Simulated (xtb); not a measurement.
The xtb input:
```
$ xtb mol.xyz --gfn 2 --chrg 2 --uhf 2 --json

# file mol.xyz
13

B     -0.05647573     0.05517160    -0.05364308
C      1.51411882    -0.13791460    -0.22617234
H      2.02755724    -0.85500214     0.40558796
H      1.94104364     0.84853152    -0.03424725
H      1.65529476    -0.43161225    -1.26820282
C     -0.49203480    -0.76952308     1.23631151
H     -1.34235646    -1.37537941     0.91708171
H     -0.79808470    -0.01384345     1.96257438
H      0.23345189    -1.41985028     1.71348884
C     -0.97605379     0.86460885    -0.96549414
H     -1.85392301     1.28359200    -0.46707029
H     -1.36351003     0.23270689    -1.76988686
H     -0.49327601     1.71197205    -1.45898050
```

Question: What does this run give for the total energy, partial charges in atom order?

Answer: 
```json
{
 "total_energy": "-10.9795 Eh",
 "partial_charges_in_atom_order": "B1 0.33, C2 -0.16, H3 0.25, H4 0.23, H5 0.24, C6 -0.16, H7 0.24, H8 0.23, H9 0.25, C10 -0.17, H11 0.24, H12 0.24, H13 0.24"
}
```
